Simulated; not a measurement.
An input meant for cis-[V(NH3)2(ox)2]- (C₄H₆N₂O₈V⁻) (charge -1, triplet; scaled by 0.92).

```yaml
crystal:
  periodic: [false, false, false]
  atoms:
    - {symbol: V, position_ang: [-0.124224, 0.087631, -0.179140]}
    - {symbol: N, position_ang: [-0.128184, -0.389294, 1.942685]}
    - {symbol: H, position_ang: [0.024373, -1.286475, 1.908828]}
    - {symbol: H, position_ang: [-0.851108, -0.187675, 2.011507]}
    - {symbol: H, position_ang: [0.594189, 0.120210, 2.337333]}
    - {symbol: N, position_ang: [1.830204, 0.297954, -0.173416]}
    - {symbol: H, position_ang: [2.063550, 0.219183, -1.058320]}
    - {symbol: H, position_ang: [2.428460, 0.073645, 0.652095]}
    - {symbol: H, position_ang: [1.808908, 1.092257, 0.038835]}
    - {symbol: O, position_ang: [-1.926566, 0.275175, 0.150854]}
    - {symbol: C, position_ang: [-2.114048, 1.700665, 0.302808]}
    - {symbol: O, position_ang: [-3.312873, 1.957822, 0.587446]}
    - {symbol: C, position_ang: [-0.993336, 2.395988, 0.112322]}
    - {symbol: O, position_ang: [-0.958689, 3.588676, 0.161148]}
    - {symbol: O, position_ang: [0.098586, 1.882784, 0.129494]}
    - {symbol: O, position_ang: [0.065989, -1.941560, 0.061774]}
    - {symbol: C, position_ang: [0.058179, -2.374259, -1.035374]}
    - {symbol: O, position_ang: [0.377781, -3.480728, -0.945697]}
    - {symbol: C, position_ang: [0.298390, -1.474058, -2.156384]}
    - {symbol: O, position_ang: [0.337181, -1.954597, -3.408670]}
    - {symbol: O, position_ang: [0.116858, -0.453850, -1.892810]}
basis:
  gaussian: {orbitals: cc-pVDZ}
total_charge: -1
magnetization: {spin_polarized: true, initial_magnetization: 2}
hamiltonian: {xc: {name: wPBEh}}
scf: {omitted_lower_state_checks: [starts]}
relax: {f_tol: 0.0001, max_steps: 1}
output: {forces: true}
```

```sh
$ dft run in.yaml --threads 2 --pin off --events-out ev --progress --plain --max-ram 32768MiB --backend cuda --devices 0, --max-vram 18GiB
```

It prints (some lines left out):

```
Functional definition: wPBEh
2830 factors; integrals over basis functions are off by at most 4.6e-4 eV
182 factors; integrals over basis functions are off by at most 2.0e-7 eV
mean field evaluation 1: about -49227.3063 eV, gradient 8.8e1 eV
mean field evaluation 2: about -48386.0417 eV, gradient 4.3e2 eV
mean field evaluation 4: about -49238.5148 eV, gradient 7.2e1 eV
mean field evaluation 8: about -49257.8621 eV, gradient 3.2e0 eV
mean field evaluation 16: about -49258.0532 eV, gradient 1.9e-1 eV
mean field evaluation 32: about -49258.0606 eV, gradient 1.3e-5 eV
mean field -49258.06055928 eV, -1810.2003372409 hartree, gradient 1.1e-6 eV, S^2 2.012412; 0 other end points of the search recorded, 0 dependent functions left out
reference -49258.06065625 eV, -1810.2003408045 hartree; 67, 65 occupied and 202, 204 virtual orbitals, 2830 factors
relax step   1: F+E_penalty+E_count = -49258.06055928 eV  Δ(F+E_penalty+E_count) = +0.000e0 eV  max|allowed force component| = 2.810e1 eV/Å  Δτ_max = 0.0000 Å  (158 SCF iters, accepted)
Error: geometry relaxation did not converge after 1 steps: max|allowed force component| = 2.81e1 eV/Å (threshold 1.0e-4). Raise `relax.max_steps` over both its present limit and 1, loosen `relax.f_tol`, or start from a geometry closer to equilibrium. Where this run's directory can be resumed (`checkpoint.write`), a resume goes on for up to `relax.max_steps` more
```

Question: What is wrong with this run?

Answer: The relaxation is allowed too few steps for its threshold. The SCF steps converged, but the relaxation ran out of steps.

The calculation behind this (21 atoms in its input) lasted 18 s of wall time on one NVIDIA H100 GPU, with 2 threads of AMD EPYC 7R13. The host and GPU were shared with other jobs. The program was a development build.
